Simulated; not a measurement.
`C[N](C)[GaH2]` + CH₃OH → `C[O][GaH2]` + `CNC` at 298.15 K and 1 bar (ligand exchange at a Ga–N bond).

Gas-phase electronic energies from the program, PBE0-D4/def2-TZVP geometries. CCSD(T)/CBS is the MP2 limit (def2-TZVPP, def2-QZVPP) plus CCSD(T) − MP2 in def2-TZVPP, frozen cores. This one scheme is used for every species. For Ga outer-core shells are correlated without core-valence functions, which leaves a few kJ/mol of doubt a bond. Scalar relativity is left out up to krypton.

```
        species  CCSD(T)/CBS energy (Eh)  H − E (kJ/mol)  S (J/(mol·K))
`C[N](C)[GaH2]`              -2059.55128           270.6          323.7
          CH₃OH               -115.61712           146.3          238.2
   `C[O][GaH2]`              -2040.16771           160.8          303.8
          `CNC`               -135.00321           256.9          271.4
```

H − E and S are ideal-gas, rigid-rotor, harmonic terms from PBE0-D4/def2-TZVP. 1 Eh = 2625.50 kJ/mol, R = 8.31446 J/(mol·K).

Task: By hand: ΔE, ΔH, ΔS and ΔG.

Result: ΔE = (-2040.16771) + (-135.00321) − (-2059.55128) − (-115.61712) = -0.00252 Eh = -6.6 kJ/mol. Δ(H − E) = 160.8 + 256.9 − 270.6 − 146.3 = 0.8, so ΔH = -5.8 kJ/mol. ΔS = 303.8 + 271.4 − 323.7 − 238.2 = 13.3 J/(mol·K). ΔG = -5.8 − 298.15 × (13.3)/1000 = -9.8 kJ/mol.

Task: By hand: the equilibrium constant, and the temperature at which ΔG would vanish if ΔH and ΔS stayed fixed.

Result: log₁₀ K = −ΔG/(RT ln 10) = 1.7. ΔH and −TΔS have one sign here, so there is no such temperature.

TΔS isn't small against ΔH here. A doubt of 5 kJ/mol in ΔE shifts log₁₀ K by 0.9 here. These are equilibria of isolated gas molecules and say nothing of rates. Largest T1 diagnostic: 0.015 (customary marks: 0.02 for closed shells, 0.045 for open ones).

Wall-clock times of runs on species here (6 to 12 atoms): PBE0-D4/def2-TZVPP single point (4 runs), 1.2 to 4.9 s each on 2 to 4 threads; MP2/def2-QZVPP single point (2 runs), 12 to 31 s each on 2 threads; CCSD(T)/def2-TZVPP single point (4 runs), 6.5 s to 3.2 min each on 2 to 4 threads; PBE0-D4/def2-TZVP vibrational analysis (4 runs), 29 s to 2.8 min each on 2 to 4 threads. The processor was Arm Neoverse V1 (where recorded). Some hosts were shared, so the times are rough. The program was a development build.
